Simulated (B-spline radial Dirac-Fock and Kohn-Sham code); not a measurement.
Core-hole lifetimes of Hg⁺

System: Hg⁺, [Xe] 4f14 5d10 6s1.

The computed values come from a B-spline atomic structure program: independent-particle radiative and Coulomb Auger rates from relativistic LDA hole-state orbitals, with Dirac-Fock energies.

Partial widths are in eV. Coster-Kronig decay leaves a hole in the same principal shell; its rates are the weakest part of the model, often 1.5 to 2.5 times too large and more for N holes. Holes without an open Auger channel, or with an unreliable SCF state, are not listed.

| hole | radiative | Auger | Coster-Kronig | total | fluorescence yield | lifetime (fs) |
| --- | --- | --- | --- | --- | --- | --- |
| K | 51.4 | 1.69 | 0 | 53.1 | 0.968 | 0.0124 |
| L1 | 1.20 | 2.02 | 10.9 | 14.2 | 0.0850 | 0.0465 |
| L2 | 2.08 | 2.93 | 0.747 | 5.76 | 0.362 | 0.114 |
| L3 | 1.83 | 3.90 | 0 | 5.73 | 0.320 | 0.115 |
| M1 | 0.0469 | 1.23 | 17.0 | 18.3 | 0.00257 | 0.0360 |
| M2 | 0.0520 | 1.34 | 12.1 | 13.5 | 0.00384 | 0.0487 |
| M3 | 0.0555 | 1.70 | 8.62 | 10.4 | 0.00535 | 0.0634 |
| M4 | 0.0684 | 2.29 | 0.124 | 2.48 | 0.0276 | 0.265 |
| M5 | 0.0644 | 2.40 | 0 | 2.47 | 0.0261 | 0.267 |
| N1 | 0.00180 | 0.198 | 14.5 | 14.7 | 0.000122 | 0.0447 |
| N2 | 0.00282 | 0.208 | 12.8 | 13.0 | 0.000216 | 0.0505 |
| N3 | 0.00183 | 0.227 | 8.86 | 9.09 | 0.000202 | 0.0724 |
| N4 | 0.00194 | 0.325 | 7.35 | 7.67 | 0.000253 | 0.0858 |
| N5 | 0.00166 | 0.364 | 6.77 | 7.13 | 0.000233 | 0.0923 |
| N6 | 1.22e-05 | 0.220 | 0 | 0.220 | 5.54e-05 | 2.99 |
| N7 | 1.10e-05 | 0.212 | 0 | 0.213 | 5.18e-05 | 3.10 |
